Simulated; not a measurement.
Consider the ligand exchange at the In–C bond: `N[CH2][InH][NH2]` + NH₃ → `[NH2][InH][NH2]` + CH₃NH₂.

Computed with an electronic-structure code on PBE0-D4/def2-TZVP structures; ΔE is electronic, products minus reactants. CCSD(T)/CBS adds triple-zeta CCSD(T) − MP2 to the extrapolated MP2 energy (def2 sets, frozen cores). This one scheme is used for every species. DFT in def2-TZVPP. B3LYP here is the variant with VWN-RPA as its local correlation; programs differ in this. def2 core potentials past Kr. For In outer-core shells are correlated without core-valence functions, which leaves a few kJ/mol of doubt a bond. Each species was taken in one conformer, which may not be the lowest.

CCSD(T)/CBS gives -46.0 kJ/mol.

Problem. Another level gave -39.9 kJ/mol. Which?
A. SCS-MP2/def2-TZVPP
B. B3LYP-D4/def2-TZVPP
C. HF/def2-TZVPP
D. CCSD(T)/def2-TZVPP

Solution. B. B3LYP-D4 -39.9, SCS-MP2/def2-TZVPP -48.2, CCSD(T)/def2-TZVPP -43.9, HF/def2-TZVPP -63.7 kJ/mol.

Largest T1 diagnostic among the species: 0.015.

In def2-TZVPP, CCSD(T) changes the Hartree–Fock value by +19.8 kJ/mol (the triples alone add +2.7 kJ/mol) and MP2 changes it by +19.4 kJ/mol. From PBE to PBE0 (25 % exact exchange), in def2-TZVPP and without D4, ΔE moves by −6.1 kJ/mol.

CCSD(T)/CBS has its own doubt, a few kJ/mol and more with outer-core shells, so smaller differences from it don't rank the levels.

Wall times of runs on species here (4 to 11 atoms): PBE0-D4/def2-TZVPP single point (4 runs), 0.46 to 2.7 s each; CCSD(T)/def2-TZVPP single point (4 runs), 1.6 s to 2.6 min each. They ran on 2 to 4 threads of AMD EPYC 7R13 or Arm Neoverse V1 (where recorded). Some hosts were shared with other jobs. The program was a development build.
